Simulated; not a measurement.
C₂₂H₆₁O₂₀Sn₁₂⁺, relaxed as a singlet with RKS PBE-D4/def2-SVP, starting from the GFN1-xTB geometry. Force threshold 0.03 eV/Å.

In the def2 sets Sn takes a core potential; there is no spin–orbit coupling. Single mean-field runs in def2-SVP are fitted with def2-universal-jkfit.

Start:

```xyz
115

Sn   -1.239    1.006   -3.092
Sn   -3.352   -0.469   -1.229
Sn   -0.822   -2.112   -2.759
Sn   -2.650    0.358    1.682
Sn    1.641   -2.576   -0.920
Sn    0.951    2.408   -1.093
Sn    2.491    0.011   -2.333
Sn   -1.775    2.929    0.275
Sn   -1.255   -2.117    0.291
Sn    0.913   -0.708    2.264
Sn    3.120    0.801    0.601
Sn    0.691    2.425    2.096
O    -1.236   -0.591   -1.332
O     0.940    1.107   -2.778
O    -1.119    2.573   -1.522
O    -3.165    1.349   -0.029
O    -3.268   -1.343    0.679
O     1.319   -1.705   -2.739
O    -0.249   -3.379   -1.189
O    -1.423    2.020    2.080
O    -1.108   -0.820    2.075
O     2.991   -0.986   -0.615
O     0.873   -2.190    0.861
O     3.018    1.779   -1.200
O     0.250    3.659    0.520
O     1.007    0.887    0.677
O    -3.440    0.417   -3.165
O    -0.777   -0.789   -4.450
O    -2.835   -2.521   -1.840
O     3.068   -0.609    2.240
O     0.720    0.926    3.653
O     2.857    2.587    1.823
C    -5.481   -0.718   -1.214
C    -5.908   -1.440   -2.451
C    -1.045   -3.781   -4.081
C     0.106   -3.746   -5.029
C    -3.990    0.435    3.311
C    -4.125   -0.977    3.795
C     2.979   -4.208   -1.038
C     4.368   -3.658   -1.161
C     1.514    4.128   -2.250
C     0.640    5.283   -1.899
C     4.061    0.070   -3.749
C     4.081    1.477   -4.261
C    -3.009    4.610    0.608
C    -4.428    4.130    0.614
C    -1.867   -3.838    1.427
C    -0.968   -4.976    1.103
C     1.021   -2.090    3.900
C     1.942   -1.555    4.948
C     5.249    0.807    0.749
C     5.650    1.314    2.097
C     0.707    3.963    3.574
C    -0.417    3.746    4.537
H    -4.214    0.819   -3.538
H     0.159   -0.629   -4.540
H    -3.435   -3.223   -2.066
H     3.238   -1.382    1.710
H    -0.226    0.868    3.742
H     3.039    3.358    1.297
H    -5.629   -1.279   -0.306
H    -5.864    0.287   -1.132
H    -6.984   -1.631   -2.403
H    -5.697   -0.850   -3.340
H    -5.390   -2.392   -2.538
H    -1.042   -4.613   -3.396
H    -2.010   -3.639   -4.542
H     0.054   -4.612   -5.696
H     0.074   -2.839   -5.627
H     1.049   -3.772   -4.488
H    -3.534    1.102    4.025
H    -4.907    0.851    2.924
H    -4.823   -1.018    4.635
H    -4.493   -1.615    2.995
H    -3.160   -1.358    4.121
H     2.818   -4.781   -0.138
H     2.653   -4.763   -1.905
H     5.084   -4.479   -1.249
H     4.449   -3.026   -2.043
H     4.618   -3.061   -0.287
H     2.558    4.256   -2.010
H     1.376    3.752   -3.252
H     0.852    6.112   -2.582
H    -0.409    5.014   -1.997
H     0.825    5.610   -0.879
H     4.947   -0.207   -3.200
H     3.821   -0.669   -4.497
H     4.884    1.593   -4.993
H     3.133    1.719   -4.736
H     4.244    2.173   -3.442
H    -2.671    4.998    1.556
H    -2.781    5.296   -0.192
H    -5.102    4.976    0.769
H    -4.671    3.652   -0.332
H    -4.580    3.407    1.412
H    -1.780   -3.452    2.430
H    -2.895   -3.946    1.121
H    -1.206   -5.815    1.765
H    -1.098   -5.290    0.071
H     0.071   -4.696    1.254
H    -0.006   -2.176    4.217
H     1.364   -3.000    3.431
H     2.027   -2.284    5.758
H     2.930   -1.374    4.533
H     1.562   -0.621    5.352
H     5.505   -0.228    0.582
H     5.565    1.428   -0.076
H     6.739    1.271    2.188
H     5.325    2.342    2.236
H     5.205    0.699    2.875
H     1.685    3.880    4.022
H     0.617    4.865    2.988
H    -0.407    4.545    5.284
H    -1.374    3.755    4.021
H    -0.305    2.792    5.046
```

Problem. Estimate the energy that the relaxation releases and the steps that it takes.

Solution. 860.3 kJ/mol, in 33 steps; 4.4 min on 11 threads of AMD EPYC 7R13 on a shared host and a whole NVIDIA H100 80GB HBM3. The force fell under the threshold at step 28, but the optimiser went on and released 0.004 eV more. No frequencies were taken in this run, so the end may be a saddle point.

Problem. Does the start keep its bonding?

Solution. Bonds lost: Sn1–O13, Sn6–O26 (atoms count from 1). Metal–metal contacts that move far: Sn1–Sn3 3.16 to 4.05 Å, Sn1–Sn2 3.18 to 4.05 Å, Sn6–Sn11 3.19 to 3.88 Å.

Problem. Predict the relaxed structure.

Solution. 
Cartesian coordinates in Å:
```
Sn -1.284 1.454 -3.939
Sn -3.431 -0.670 -1.240
Sn -0.859 -2.388 -2.732
Sn -2.715 0.216 1.840
Sn 1.706 -2.755 -0.712
Sn 0.936 2.819 -1.694
Sn 2.318 -0.037 -2.476
Sn -1.890 2.787 -0.054
Sn -1.293 -2.489 0.618
Sn 0.931 -0.949 2.672
Sn 3.145 0.678 0.677
Sn 0.577 2.390 2.163
O -1.338 -1.089 -1.098
O 0.833 1.268 -3.130
O -1.162 2.614 -1.988
O -3.168 1.126 -0.029
O -3.267 -1.501 0.709
O 1.250 -1.826 -2.575
O -0.240 -3.523 -1.041
O -1.520 1.969 1.881
O -1.143 -1.054 2.249
O 2.903 -0.986 -0.668
O 0.834 -2.386 1.114
O 2.581 1.648 -1.152
O 0.195 3.228 0.224
O 1.110 0.579 1.218
O -3.123 0.630 -2.959
O -1.023 -0.760 -4.160
O -3.038 -2.476 -2.455
O 3.106 -0.664 2.413
O 0.699 0.940 3.797
O 2.749 2.488 1.873
C -5.598 -0.669 -1.469
C -6.089 -1.185 -2.817
C -0.681 -3.937 -4.255
C 0.358 -3.625 -5.328
C -4.143 0.374 3.455
C -4.517 -1.004 3.997
C 3.198 -4.311 -0.878
C 4.320 -3.917 -1.839
C 1.572 4.722 -2.502
C 0.567 5.828 -2.186
C 3.942 0.010 -3.906
C 4.321 1.443 -4.276
C -3.116 4.547 0.235
C -4.078 4.383 1.410
C -1.963 -4.328 1.556
C -0.858 -5.372 1.657
C 1.074 -2.229 4.420
C 2.033 -1.705 5.484
C 5.302 0.930 0.597
C 5.927 1.218 1.958
C 0.360 4.177 3.380
C -0.658 4.018 4.504
H -3.716 1.391 -2.793
H -0.253 -0.888 -4.750
H -3.603 -2.648 -3.233
H 3.680 -1.453 2.400
H 0.017 0.978 4.494
H 3.198 3.334 1.690
H -5.968 -1.273 -0.617
H -5.897 0.384 -1.285
H -7.191 -1.081 -2.911
H -5.631 -0.633 -3.663
H -5.862 -2.263 -2.951
H -0.426 -4.846 -3.673
H -1.695 -4.084 -4.681
H 0.483 -4.479 -6.027
H 0.063 -2.752 -5.949
H 1.353 -3.406 -4.888
H -3.678 1.034 4.216
H -5.012 0.917 3.031
H -5.282 -0.918 4.796
H -4.928 -1.657 3.202
H -3.641 -1.528 4.430
H 3.564 -4.496 0.153
H 2.644 -5.215 -1.204
H 5.083 -4.721 -1.902
H 3.940 -3.743 -2.867
H 4.833 -2.990 -1.510
H 2.576 4.915 -2.073
H 1.702 4.557 -3.592
H 0.903 6.799 -2.605
H -0.432 5.609 -2.614
H 0.438 5.962 -1.093
H 4.774 -0.547 -3.428
H 3.601 -0.583 -4.779
H 5.161 1.454 -5.001
H 3.473 1.983 -4.742
H 4.638 2.026 -3.388
H -2.402 5.385 0.378
H -3.641 4.717 -0.727
H -4.698 5.294 1.542
H -4.770 3.530 1.257
H -3.538 4.208 2.363
H -2.362 -4.006 2.539
H -2.820 -4.667 0.940
H -1.236 -6.307 2.122
H -0.462 -5.629 0.654
H -0.006 -5.016 2.270
H 0.031 -2.320 4.786
H 1.370 -3.220 4.022
H 2.070 -2.388 6.359
H 3.066 -1.603 5.094
H 1.735 -0.703 5.851
H 5.678 -0.008 0.140
H 5.466 1.746 -0.136
H 7.028 1.340 1.874
H 5.520 2.144 2.411
H 5.733 0.401 2.681
H 1.376 4.409 3.758
H 0.074 4.969 2.659
H -0.791 4.969 5.061
H -1.652 3.714 4.118
H -0.335 3.258 5.245
```
Bond lengths (bridged metal pairs left out): 54 × O–Sn 2.06 to 2.27 Å; 11 × C–Sn 2.16 to 2.18 Å; 11 × C–C 1.52 to 1.53 Å; 55 × C–H 1.11 Å; 6 × H–O 0.98 Å.
